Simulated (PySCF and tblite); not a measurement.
Values are calculated unless marked as measured or tabulated.
System: C6H13N, numbered as in [CH3:1][N:2]1[CH2:3][CH2:4][CH2:5][CH2:6][CH2:7]1.

For the pyramidal inversion at N2: electronic barrier 7.68 kcal/mol, zero-point change -0.87 kcal/mol, thermal and entropy terms at 400 K a further 0.03 kcal/mol (symmetry numbers apart). The minimum is Cs, the saddle C1. Geometries: GFN2-xTB; energies: B3LYP/pcSseg-1 + D3(BJ); zero-point and thermal terms from GFN2-xTB harmonic modes (soft modes blended into free rotors). Rate constants are transition-state-theory values, counting equivalent paths, without tunnelling. Run with tblite and PySCF.

Question: How many equivalent paths lead out of the minimum?

Answer: 2: the symmetry number of the minimum is 1, that of the saddle displaced along its mode 1, and the displaced saddle is chiral while the minimum is not, which doubles the count.

Question: Work out the rate at 400 K.

Answer: ΔG‡ = 6.84 kcal/mol; k_B T/h = 8.3×10¹² s⁻¹; exp(−ΔG‡/RT) = 0.00018; times 2 gives k = 3.1×10⁹ s⁻¹. Wigner's tunnelling factor for the 238i cm⁻¹ mode would be 1.03.

Time and hardware: the calculation behind this (20 atoms in its input) took 43 s of wall time on one thread of AMD EPYC 9R45, with a peak memory of 0.86 GiB. The host was shared with other jobs, which can slow a run.
